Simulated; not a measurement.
Someone proposes this structure and relaxes it. Cu2Br2, start arrangement: cis-bent.

```xyz
4

Cu    -1.0962     0.0000    -1.3200
Cu    -1.0962     0.0000     1.3200
Br     1.0962     0.0000    -2.5800
Br     1.0962     0.0000     2.5800
```
Charge 0, spin multiplicity 1.

The numbers are results of B3LYP (VWN5)-D3(BJ)/def2-TZVP, restricted, not measurements.

After 8 energy evaluations the energy has fallen by 15.5 kcal/mol and the network of the start is kept, and the end is a cis-bent chain Br–Cu–Cu–Br. The end point (C2v): saddle of order 2, 54i, 46i cm⁻¹. The lowest imaginary mode moves mainly Cu1, Cu2, Br3, Br4. The symmetry of the start probably held the run here.
Displaced along the imaginary mode, the structure relaxes by a further 48.1 kcal/mol and now the atoms rearrange to a network that is planar, 4 bonds (2 Br with 2 neighbours, 2 Cu with 2 neighbours). No longer counted as bonds: Cu1–Cu2 (2.61 → 2.46 Å). Newly counted as bonds: Cu1–Br4 (4.08 → 2.41 Å), Cu2–Br3 (4.08 → 2.41 Å). The end point (D2h): minimum.

Final geometry:
```xyz
4

Cu     0.0001     1.1380    -0.4624
Cu     0.0001    -1.1380     0.4624
Br    -0.0001    -0.7799    -1.9194
Br    -0.0001     0.7799     1.9194
```

Bonds are judged by distance (1.2 times the sum of covalent radii, 1.32 for bridging hydrogen, 1.5 where pieces are held stiffly; atoms across a flat four-ring of two O, N, S or halogen bridges, and doubly bridged s-block atoms, are not joined).
